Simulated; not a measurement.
System: 3-methylpyridine, C₆H₇N, charge 0, multiplicity 1. SMILES: Cc1cccnc1
Geometry: optimised at B3LYP-D3(BJ)/def2-TZVP.

Property: vertical ionisation energy (to the doublet state of charge +1; each state is the SCF solution reached for its spin; the UHF <S^2> is 0.87 for the doublet (pure: 0.75); for the singlet the Hartree-Fock reference is unstable and T1 is 0.011), in eV. Cores are frozen in the correlated levels unless marked. Open shells are spin-unrestricted. Spin-orbit coupling is left out. Non-relativistic. CBS marks a two-point X^-3 extrapolation of the correlation energy; Hartree-Fock from the larger set.

| level | program | vertical ionisation energy (eV) |
|---|---|---|
| HF/aug-cc-pVDZ | unnamed code | 7.87 |
| HF/aug-cc-pVTZ | unnamed code | 7.86 |
| HF/aug-cc-pVQZ | unnamed code | 7.85 |
| PBE/def2-TZVPD | unnamed code | 9.02 |
| r2SCAN/def2-TZVPD | unnamed code | 9.10 |
| B3LYP/def2-TZVPD | unnamed code | 9.25 |
| BHLYP/def2-TZVPD | unnamed code | 9.04 |
| CAM-B3LYP/def2-TZVPD | unnamed code | 9.29 |
| wB97M-V/def2-TZVPD | unnamed code | 9.27 |
| B2PLYP/def2-TZVPD | unnamed code | 9.32 |
| RI-MP2/aug-cc-pVTZ | unnamed code | 9.89 |
| RI-MP2/aug-cc-pVQZ | unnamed code | 9.93 |
| RI-MP2/CBS(aug-cc-pVTZ,aug-cc-pVQZ) | unnamed code | 9.96 |
| CCSD(T)/aug-cc-pVDZ | unnamed code | 9.34 |
